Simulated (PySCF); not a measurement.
## SrAt⁺: from constants to spectrum

RHF-CCSD(T) constants of SrAt⁺, ¹Σ⁺ (singlet), closed shell (basis Sr def2-SVPD with ECP28, At def2-SVPD with ECP60; scalar-relativistic core potentials; PySCF 2.14; masses 87.9056 and 209.9871 u):

* ωe: 182.2 cm⁻¹
* ωexe: 0.27 cm⁻¹
* Be: 0.030406 cm⁻¹
* αe: 6.57e-05 cm⁻¹
* D (centrifugal): 3.39e-09 cm⁻¹

Problem. Estimate the standard entropy (1 bar) and heat capacity of the ideal gas at 500 K, rigid rotor with B0 and harmonic oscillator at the fundamental.

Solution. Translation (Sackur–Tetrode, M = 297.89 u): 190.6 J/(mol K). Rotation: q = kT/(σB0) = 11400 with σ = 1, 86.0. Vibration: x = hcν0/kT = 0.523, 13.80. S° = 290.5 J/(mol K); Cp = 7R/2 + 8.13 = 37.2 J/(mol K).

Correlated steps freeze 4 core orbitals. Spin–orbit coupling is left out, which matters for elements this heavy, above all for dissociation energies.
